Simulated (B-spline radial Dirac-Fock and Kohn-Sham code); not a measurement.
**Photoabsorption cross section of Rn by shell**

System: neutral radon in the configuration [Xe] 4f14 5d10 6s2 6p6.

Method: the independent-particle Dirac-Slater model, thresholds from Dirac-Fock. Computed with a B-spline atomic structure program.

Computed thresholds (eV): K 98398.0, L1 18061.4, L2 17336.5, L3 14617.6, M1 4489.5, M2 4164.1, M3 3543.2, M4 3021.0, M5 2893.0, N1 1104.9, N2 961.2, N3 803.9, N4 571.4, N5 542.1, N6 236.4, N7 229.6, O1 222.3, O2 168.3, O3 135.8, O4 55.49, O5 51.03, P1 28.00, P2 13.75, P3 9.83.

```
photon energy (eV)  total (b)  K (%)  L (%)  M (%)  N (%)  O (%)  P (%)  tabulated (b)
              43.7  2.317e+06      –      –      –      –      –  100.0              –
                50  1.546e+06      –      –      –      –      –  100.0              –
              54.8  6.370e+06      –      –      –      –   81.4   18.6              –
              84.8  1.696e+07      –      –      –      –   97.8    2.2              –
               140  2.271e+06      –      –      –      –   94.1    5.9              –
               166  1.160e+06      –      –      –      –   91.3    8.7              –
               238     939500      –      –      –   30.8   62.8    6.4              –
               266     879000      –      –      –   35.7   58.3    6.0              –
               305  1.796e+06      –      –      –   71.9   25.6    2.4              –
               353  3.678e+06      –      –      –   87.5   11.5    1.0              –
               363  3.983e+06      –      –      –   88.6   10.5    0.9              –
               371  4.192e+06      –      –      –   89.3    9.8    0.8              –
               912  2.491e+06      –      –      –   92.0    7.5    0.4              –
              1620     860200      –      –      –   90.0    9.5    0.5         848600
             13700      23400      –      –   76.7   19.2    3.7    0.4          23280
             20000      34300      –   74.7   19.3    4.9    1.0    0.1          34330
             30000      12000      –   75.4   18.7    4.8    1.0    0.1          12000
             31000      11000      –   75.5   18.7    4.8    1.0    0.1          11000
             59700       1902      –   75.9   18.2    4.7    1.0    0.1           1903
             79100      883.8      –   76.0   18.2    4.7    1.0    0.1          884.5
            106000       1804   78.0   16.7    4.0    1.0    0.2    0.0           1888
            127000       1133   78.7   16.2    3.9    1.0    0.2    0.0           1189
            157000      652.3   79.2   15.8    3.8    1.0    0.2    0.0          654.1
```

Tabulated values: Elam, Ravel and Sieber (2002) photoabsorption table (xraylib 4.2).

Q: With what power of the photon energy does the total fall between 127000 and 157000 eV?

A: As E^-2.60. The non-relativistic Born limit for an s electron far above threshold is E^-3.5; near threshold and at relativistic energies the fall is slower.

Run: 9.1 s of CPU time on 1 thread of Intel(R) Xeon(R) Platinum 8375C CPU @ 2.90GHz (shared host), peak memory 0.50 GiB.
